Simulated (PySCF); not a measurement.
Someone meant to run PBE0/6-31G, IEF-PCM(water) run with PySCF on CH6OSeSi (SMILES CO[Se][SiH3]), singlet, at a GFN2-xTB geometry.

PySCF was given this input:
```python
from pyscf import gto, scf, dft, solvent

mol = gto.Mole()
mol.atom = '''
    Se    0.154995   -0.061964    0.765438
    O     1.220244    0.637938   -0.568352
    C     1.810561   -0.265871   -1.463236
    H     1.064339   -0.834585   -2.028129
    H     2.388379    0.348061   -2.156512
    H     2.485280   -0.963946   -0.959162
    Si   -1.804370    0.003946   -0.405954
    H    -1.688193   -0.838017   -1.597975
    H    -2.101359    1.377956   -0.796224
    H    -2.782423   -0.546224    0.522707
'''
mol.basis = '6-31g'
mol.charge = 0
mol.spin = 0
mol.verbose = 3
mol.build()

mf = dft.RKS(mol)
mf.xc = 'pbe0'
mf = mf.PCM()
mf.with_solvent.method = 'IEFPCM-SMD'
mf.with_solvent.eps = 78.3553
mf.kernel()
```

What the program printed (banner, timings and long lists left out):

```
WARN: PCM is an experimental feature. It is still in testing.
Features and APIs may be changed in the future.

Traceback (most recent call last):
  File "input.py", line 27, in <module>
  File "<string>", line 2, in kernel
  File "site-packages/pyscf/scf/hf.py", line 2099, in scf
  File "site-packages/pyscf/scf/hf.py", line 132, in kernel
  File "site-packages/pyscf/solvent/_attach_solvent.py", line 88, in get_veff
  File "site-packages/pyscf/solvent/ddcosmo.py", line 764, in kernel
  File "site-packages/pyscf/solvent/pcm.py", line 470, in _get_vind
  File "site-packages/pyscf/solvent/pcm.py", line 445, in build
RuntimeError: Unknown implicit solvent model: IEFPCM-SMD
```

### Question
Why isn't this the intended calculation, and what should change?

### Answer
The model's name is misspelt. The run stops with an error: `RuntimeError: Unknown implicit solvent model: IEFPCM-SMD`. Mend: 'IEF-PCM'.
```diff
 mf = mf.PCM()
-mf.with_solvent.method = 'IEFPCM-SMD'
+mf.with_solvent.method = 'IEF-PCM'
 mf.with_solvent.eps = 78.3553
```
The mended run converges to -2806.95777 Eh.
